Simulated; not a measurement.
Results of a calculation; reference values are marked as such.
The samarium ion Sm2+, 60 electrons, occupied as [Xe] 4f6.

Code: a radial shooting solver on a logarithmic mesh with Libxc functionals. Model: Dirac Kohn-Sham, BLYP, spin-unpolarised, spherical densities, finite nucleus; open shells are shared between the two j in proportion to 2j + 1; Fermi nuclear charge, rms radius 5.0819 fm.

Energy parts (Ry):
part                       energy
total                 -20867.9779
kinetic                22624.9657
electron-nucleus      -51069.8584
Hartree                 8050.6622
exchange-correlation    -473.7475

Orbitals (lengths in bohr, moments of r in powers of bohr):
orbital     occ.  eigenvalue (Ry)      <r^4>      <r^2>  small-component weight
1s1/2          2        -3428.358  1.317e-06  0.0007049                5.31e-02
2s1/2          2        -560.7886  0.0002113    0.01105                1.17e-02
2p1/2          2        -531.6692  0.0001314   0.008047                1.17e-02
2p3/2          4        -487.3438  0.0001695   0.009289                1.09e-02
3s1/2          2        -123.5959   0.008332    0.07419                3.66e-03
3p1/2          2        -111.0531   0.007629    0.06934                3.60e-03
3p3/2          4        -102.0793   0.009234    0.07655                3.38e-03
3d3/2          4        -80.30254   0.006797    0.06157                3.26e-03
3d5/2          6        -78.35314   0.007212    0.06359                3.19e-03
4s1/2          2        -25.31650     0.2090     0.3788                1.15e-03
4p1/2          2        -20.50765     0.2406     0.4007                1.08e-03
4p3/2          4        -18.53569     0.2911     0.4407                1.00e-03
4d3/2          4        -10.61974     0.4315     0.5136                8.39e-04
4d5/2          6        -10.26765     0.4591     0.5297                8.18e-04
5s1/2          2         -4.14584      7.401      2.231                2.41e-04
5p1/2          2         -2.85562      12.66      2.858                1.89e-04
5p3/2          4         -2.59291      15.96      3.205                1.70e-04
4f5/2    2.57143         -1.16654      5.494      1.321                4.40e-04
4f7/2    3.42857         -1.12649      6.015      1.373                4.31e-04
6s1/2          0         -1.03020      288.2      14.17                4.17e-05
5d3/2          0         -1.01385      100.2      7.613                7.13e-05
5d5/2          0         -0.99401      107.3      7.891                6.85e-05
6p1/2          0         -0.76406      567.5      19.76                3.17e-05
6p3/2          0         -0.72724      668.7      21.47                3.00e-05

The highest occupied level is 4f7/2 at -15.327 eV. The electron density at the nucleus is 5.333e+05 e/bohr^3. For comparison, the ionisation energy in NIST's Atomic Spectra Database is 23.6 eV (semi-empirical). In exact Kohn-Sham theory the highest level is minus the ionisation energy, but local and semilocal functionals leave it too shallow, through self-interaction and a potential that decays too fast; potentials with the right tail come closer. The density falls to 0.001 e/bohr^3 at r = 3.55 bohr. Summed over all electrons, <r^2> = 40.96 bohr^2, which gives a Langevin (diamagnetic) susceptibility term of -32.4 x 10^-6 cm^3/mol.

Beside tabulated values, note that spin-unpolarised runs miss the spin-polarisation part of the exchange energy of open shells.

Timing: the calculation behind this took 0.15 s on one thread (processor not recorded).
